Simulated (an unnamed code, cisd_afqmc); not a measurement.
Species: SiH₂Cl₂, charge 0, triplet. This triplet is an excited state, 4.7 eV above the singlet at CCSD(T)/cc-pV(Q+d)Z (unnamed code). SiH2Cl2 (parent SMILES Cl[SiH2]Cl, triplet).
B3LYP-D3(BJ)/def2-TZVP minimum from the unnamed code:
```xyz
5

Si    -0.1177    -0.2326    -0.4209
Cl     2.2099     0.0807     0.4149
Cl    -2.1459     0.0429     0.0105
H      0.4561     0.9397     0.4803
H      0.1031     0.2154    -1.8177
```
Charge 0, spin multiplicity 3.

Total energies in cc-pV(D+d)Z, 20 correlated electrons, 15 frozen orbitals. Open shells are spin-unrestricted; no spin-orbit coupling. Cores are frozen in correlated methods. No relativity. AFQMC is phaseless with a CISD trial state; ± is one standard error, without the phaseless bias. Outlying blocks are dropped, and bars are widened where a walk drifts. Over all cases where full CI ran beside it in this data, AFQMC minus full CI had a median of +0.1 mEh and passed +0.4 mEh in a tenth of the cases. The spin of H2Cl2Si (parent SMILES Cl[SiH2]Cl, triplet) was assumed, and the state is the lowest solution found for it.

| method | program | energy (Eh) | minus CCSDT(Q) (mEh) |
|---|---|---|---|
| HF | unnamed code | -1209.05454 | 417.31 |
| MP2 | unnamed code | -1209.41205 | 59.81 |
| CCSD | unnamed code | -1209.45890 | 12.95 |
| CCSD(T) | unnamed code | -1209.46936 | 2.49 |
| CCSDT(Q) | unnamed code | -1209.47185 | 0.00 |
| AFQMC/CISD | cisd_afqmc | -1209.4711 ± 0.0004 | 0.7 ± 0.4 |

Rough core times of the unnamed code's runs on a shared machine: CCSD(T) 50 s, CCSDT(Q) 30 min.
